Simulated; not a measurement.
Basis-set extrapolation for C2H9NSSi, SMILES `CN(C)[SiH2]S` (PBE0-D4/def2-TZVP geometry, frozen core, the Gaussian-basis code of the program). Multiplicity 1, RHF reference.

```tsv
	def2-TZVPP	def2-QZVPP
HF	-822.008176	-822.035418
MP2 correlation	-0.870067	-0.932310
CCSD(T) correlation	-0.970523	not run
```

Energies in hartree. Use E(X) = E(∞) + A·exp(−7.88·√X) for Hartree–Fock and E(X) = E(∞) + B·X^(−2.97) for correlation, with X = 3 and 4, and add CCSD(T) minus MP2 of the smaller set to the MP2 limit.

**Question.** What is the CCSD(T) energy at the basis-set limit?

**Answer.** HF limit: -822.035418 + (-0.027242) × 0.13774 = -822.03917. MP2 limit: -0.932310 + (-0.062243) × 0.74074 = -0.97842. Higher-order term: -0.970523 − (-0.870067) = -0.10046. Total: -823.11805 hartree, 365.9 kJ/mol below CCSD(T)/def2-TZVPP.

Wall-clock times of runs on this molecule (14 atoms): PBE0-D4/def2-TZVPP single point, 4 s; CCSD(T)/def2-TZVPP single point, 14 min. They ran on 4 threads of Arm Neoverse V2. The hosts were shared, so the times are rough. The program was a development build.
